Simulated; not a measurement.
Several starts with the same atoms were relaxed. H10Si5, drawn as [SiH2]1[SiH2][SiH2][SiH2][SiH2]1. Multiplicity 1 throughout.

Start A:

```xyz
15

Si     1.8990     0.0000     0.0000
Si     0.5868     1.8060     0.0000
Si    -1.5363     1.1162     0.0000
Si    -1.5363    -1.1162     0.0000
Si     0.5868    -1.8060     0.0000
H      2.9915     0.9837     0.0000
H      2.9915    -0.9837     0.0000
H     -0.0111     3.1490     0.0000
H      1.8599     2.5411     0.0000
H     -2.9983     0.9625     0.0000
H     -1.8420     2.5542     0.0000
H     -1.8419    -2.5541     0.0000
H     -2.9984    -0.9625     0.0000
H      1.8599    -2.5411     0.0000
H     -0.0111    -3.1490     0.0000
```
Charge 0, spin multiplicity 1.

The numbers are results of PBE0/def2-TZVP, restricted, not measurements.

```
                                     start              first stationary point                                                                                      final structure  point group  ΔE (kcal/mol)
-  ---------------------------------------  ----------------------------------  ---------------------------------------------------------------------------------------------------  -----------  -------------
A    flat 2D drawing taken as the geometry  saddle of order 4 (C2v; mode on H)                                                                      [SiH3][SiH]1[SiH2][SiH2][SiH2]1           Cs            8.7
B  unrefined distance-geometry conformer 2                   very flat minimum                                                                                           same bonds           C2            0.0
C     flat 2D drawing with 0.05 A of noise                   very flat minimum                                           same bonds; against B: another conformation or arrangement           C1            0.0
D  unrefined distance-geometry conformer 3                   very flat minimum  same bonds; against B: another conformation, H–Si–Si–H torsions 2/32/34° against 16/17/19/20/43/44°           Cs            0.0
E      force-field geometry of the drawing                   very flat minimum                                                                                           same bonds           C2            0.0
F  unrefined distance-geometry conformer 4                   very flat minimum                                           same bonds; against B: another conformation or arrangement           C1            0.0
G  unrefined distance-geometry conformer 1                   very flat minimum                                           same bonds; against B: another conformation or arrangement           C1            0.0
```

A symmetric start tends to keep its symmetry and may stop on a saddle point; such points were followed down their imaginary modes. From start A the flat ring first came apart: its saddle consists of three pieces in one plane (two Si2H4 and one SiH2), which joined into the four-membered ring on the way down. ΔE is the electronic energy of the final structure above the lowest one found. Bonds are judged by distance (1.2 times the sum of covalent radii, 1.32 for bridging hydrogen, 1.5 where pieces are held stiffly; atoms across a flat four-ring of two O, N, S or halogen bridges, and doubly bridged s-block atoms, are not joined). A few starts can't show that the lowest structure is among them. Ring puckers were sampled by these starts alone.
